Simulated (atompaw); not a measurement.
**Scattering properties, PAW (atompaw) potential for Es**

einsteinium (Es), PAW, made with atompaw 4.2.0.5 (PBEsol, scalar-relativistic). Core [Xe] 4f14 5d10 5f10, reference 6s2 6p6 6d1 7s2 7p0. Waves: 6s (bound): rc 2.20 bohr; 7s (bound): rc 2.75 bohr; 6p (bound): rc 2.45 bohr; 7p (bound, empty): rc 2.75 bohr; 6d (bound): rc 2.35 bohr; 6d channel at 4.35 Ry: rc 2.35 bohr. Local part: ultrasoft scheme with l = 3 at 1 Ry, radius 2.40 bohr. Core correction: smooth core density matched at 1.60 bohr. Augmentation charge: gaussian compensation charge, radius 2.15 bohr; PAW radius 2.75 bohr; waves and projectors: custom polynom vanderbiltortho.

The phase is arctan(r·u′/u) with u = r·R(r), unwrapped; energies in Ry, scanned from -7 to 5 Ry. A pole is an energy at which the radial function vanishes at the test radius. The pseudo phase is shifted by a multiple of π to meet the all-electron one at the reference energy, and phase errors are pseudo minus all-electron; the curves can meet again beyond the range given. Levels narrower than the energy grid can be missing from the lists of poles.

Q: For each channel, where are the poles, and over which energies does the pseudopotential scatter like the atom?

A:

```tsv
channel	radius (bohr)	reference energy (Ry)	poles, all-electron	poles, pseudo	unbroken range about the reference energy with phases within 0.05 rad	phase error 1 Ry above the reference energy (rad)
s	2.76	-0.35	-4.53, 2.67	-4.53, 3.07	below 4.0	+0.013
p	2.76	-0.08	-1.80, 4.91	-1.80	the whole range	+0.004
d	2.76	-0.13	1.05	1.05	the whole range	+0.000
```

Phases in the s channel:

| E (Ry) | all-electron | pseudo |
| --- | --- | --- |
| -7.00 | 1.419 | 1.419 |
| -6.52 | 1.411 | 1.412 |
| -6.04 | 1.401 | 1.402 |
| -5.56 | 1.388 | 1.389 |
| -5.08 | 1.361 | 1.363 |
| -4.60 | -1.005 | -1.004 |
| -4.12 | -1.739 | -1.738 |
| -3.64 | -1.771 | -1.769 |
| -3.16 | -1.797 | -1.795 |
| -2.68 | -1.827 | -1.825 |
| -2.20 | -1.867 | -1.865 |
| -1.72 | -1.927 | -1.924 |
| -1.24 | -2.027 | -2.025 |
| -0.76 | -2.233 | -2.232 |
| -0.28 | -2.784 | -2.784 |
| 0.20 | -3.800 | -3.791 |
| 0.68 | -4.307 | -4.294 |
| 1.16 | -4.502 | -4.487 |
| 1.64 | -4.600 | -4.584 |
| 2.12 | -4.662 | -4.642 |
| 2.60 | -4.707 | -4.683 |
| 3.08 | -4.743 | -4.713 |
| 3.56 | -4.776 | -4.738 |
| 4.04 | -4.810 | -4.760 |
| 4.52 | -4.848 | -4.779 |
| 5.00 | -4.896 | -4.799 |

Time and hardware: the atompaw run behind this took 23 s on one thread (processor not recorded).
